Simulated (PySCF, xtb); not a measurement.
C2H5FInN, SMILES C=[CH][In]([NH2])[F]. The values are those of a single conformer.

Harmonic wavenumbers (cm⁻¹) from GFN2-xTB (xtb) at its own minimum, in rising order: 49, 55, 97, 104, 135, 229, 335, 387, 420, 456, 634, 674, 891, 937, 990, 1143, 1375, 1454, 1651, 3010, 3026, 3056, 3326, 3362.

Task: What does B3LYP-D3(BJ)/def2-SVP in PySCF 2.14.0 give at its own minimum? (Estimate from the structure and the level; the computed values follow.)

Result: 51, 73, 133, 137, 261, 271, 378, 454, 507, 589, 609, 762, 985, 996, 1038, 1244, 1416, 1517, 1651, 3103, 3152, 3191, 3528, 3632. Paired by order, the mean absolute difference is 80 cm⁻¹ and the zero-point energies are 39.7 and 42.4 kcal/mol.
